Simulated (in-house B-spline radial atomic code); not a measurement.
Successive ionisation energies of meitnerium; each step leads to the configuration of the next row (after the last: [He] 2s2 2p1). NIST's values go from ground level to ground level; the uncertainty of those that are theory runs from under 0.1 % in few-electron ions to several per cent in heavy many-electron ones. Computed with a B-spline radial code for spherical atoms: non-relativistic Hartree-Fock, average of the configuration, point nuclei.

This level leaves out relativity, spin-orbit splitting included, which matters for heavy ions.

```tsv
ion	configuration	ionisation energy (eV)	tabulated value (eV)	tabulated kind	computed minus tabulated (eV)	highest orbital	largest mean radius (bohr)
Mt89+	[Ar] 3d2	13192.3	13700	tabulated theory	-508	3d	0.13402
Mt90+	[Ar] 3d1	13411.7	13900	tabulated theory	-488	3d	0.13358
Mt91+	[Ne] 3s2 3p6	13985.1	14500	tabulated theory	-515	3p	0.13315
Mt92+	[Ne] 3s2 3p5	14171.1	14700	tabulated theory	-529	3p	0.13283
Mt93+	[Ne] 3s2 3p4	14358.0	14900	tabulated theory	-542	3p	0.13252
Mt94+	[Ne] 3s2 3p3	14545.7	15100	tabulated theory	-554	3p	0.1322
Mt95+	[Ne] 3s2 3p2	14734.3	17900	tabulated theory	-3166	3p	0.13189
Mt96+	[Ne] 3s2 3p1	14923.7	18200	tabulated theory	-3276	3p	0.13158
Mt97+	[Ne] 3s2	15282.8	18700	tabulated theory	-3417	3s	0.13127
Mt98+	[Ne] 3s1	15468.8	18900	tabulated theory	-3431	3s	0.13092
Mt99+	[He] 2s2 2p6	35676.6	36700	tabulated theory	-1023	2p	0.056757
Mt100+	[He] 2s2 2p5	36170.2	37200	tabulated theory	-1030	2p	0.0566
Mt101+	[He] 2s2 2p4	36666.6	37800	tabulated theory	-1133	2p	0.056443
Mt102+	[He] 2s2 2p3	37165.8	38300	tabulated theory	-1134	2p	0.056287
Mt103+	[He] 2s2 2p2	37667.8	48500	tabulated theory	-10832	2p	0.056131
```

(1) Where is the largest jump?

## Answers

(1) From Mt98+ to Mt99+, by a factor of 2.31 (15469 to 35677 eV); the highest orbital goes from 3s to 2p.

Time and hardware: 16 timed runs behind this took 0.02 to 0.05 s of wall time each (median 0.03 s), on one thread (processor not recorded).
